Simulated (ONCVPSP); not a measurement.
**tellurium (Te): ONCV pseudisation with PBE, scalar-relativistic reference atom.**

```
Element                 : Te
Generator               : ONCVPSP 4.0.1
Type                    : optimised norm-conserving Vanderbilt (ONCV)
Functional              : PBE
Relativity              : scalar-relativistic
Frozen core             : [Kr] 4d10
Valence charge          : 6
Reference configuration : 5s2 5p4
Partial waves           : 5s: rc 1.40 bohr, ncon 5, nbas 8, qcut 5.2 1/bohr, 1 projector; 5p: rc 1.95 bohr, ncon 3, nbas 7, qcut 5 1/bohr, 2 projectors, debl 2.8 Ha; d scattering state at 0.17 Ha: rc 1.95 bohr, ncon 4, nbas 7, qcut 5.5 1/bohr, 2 projectors, debl 1.2 Ha
Local potential         : polynomial inside 1.00 bohr (lpopt 4, dvloc0 0 Ha)
Core correction         : Teter function, fcfact 2.25, rcfact 1.1
```

All-electron outer shells of the reference configuration (PBE, scalar-relativistic, ld1.x):

```tsv
shell	level (eV)	outermost node (bohr)	outermost maximum (bohr)
4p	-114.41	0.38	0.74
4d	-41.65	0.36	0.81
5s	-15.11	0.91	1.80
5p	-5.95	1.00	2.17
```

Problem. Does this generation succeed?

Solution. No. ONCVPSP 4.0.1 stopped with "optimize: ERROR ps0norm > uunorm, code will stop": the continuity conditions at rc already need more norm inside rc than the all-electron wave has, so norm conservation cannot be met. It happened in the s channel.

The ONCVPSP run behind this lasted 0.24 s of wall time on one thread (processor not recorded).
